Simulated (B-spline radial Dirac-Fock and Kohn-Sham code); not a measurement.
Model: Dirac-Fock (average of configuration) total-energy differences with a finite nucleus, the Breit interaction including its frequency dependence, and self-energy and vacuum-polarisation corrections. Program: a radial finite-basis atomic code. Free neutral atoms.

Question: Order these X-ray lines by photon energy, lowest first.
A. Fe Kβ3
B. Bi Lβ7
C. Tb Lγ1
D. Tb Lβ6
E. Ir Lβ3
F. Np Lα2

Answer: A (7053.4 eV), D (7109.2 eV), C (8091.8 eV), E (10869.5 eV), B (13250.6 eV), F (13757.4 eV).

Values without a named source are computed, but for edge energies of neutral atoms, which are taken from tables.
